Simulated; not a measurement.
Values are calculated unless marked as measured or tabulated.
Os III, 74 electrons, occupied as [Kr] 4d10 4f14 5s1 5p6 5d6 6d1 (not the ground configuration). Level of theory: Dirac Kohn-Sham, PBE, spin-unpolarised, spherical densities, finite nucleus; open shells fill j = l - 1/2 first; Fermi nuclear charge, rms radius 5.4126 fm (a radial shooting solver on a logarithmic mesh with Libxc functionals).

Normalised radial functions P(r) = r R(r) (large component), r in bohr:

```
   r/bohr * 4f5/2, o 6s1/2 (the largest magnitude, 1.37, reaches the edge; | marks zero, & curves that meet)
 0.003247                             *o
 0.005247                             *o
 0.008412                             * o
  0.01359                             *o
  0.02197                             &
  0.03522                           o *
  0.05692                           o |*
  0.09199                             |o *
   0.1475                             |  o      *
   0.2383                            o|                   *
   0.3852                         o   |                          *
   0.6175                             |    o                *
   0.9979                             |    o    *
    1.613                   o         |  *
    2.586               o             *
    4.178                        o    *
    6.753                             &
    10.83                             &
```

4f5/2: eigenvalue -81.731 eV, 0 radial nodes, <r> = 0.550 bohr, 90 % of the charge inside 0.895 bohr. 6s1/2 (empty): eigenvalue -24.958 eV, 5 radial nodes at r = 0.0210, 0.0840, 0.217, 0.494, 1.18 bohr, <r> = 2.49 bohr, 90 % of the charge inside 3.58 bohr.

The calculation behind this needed 0.21 s of wall time on one thread (processor not recorded).
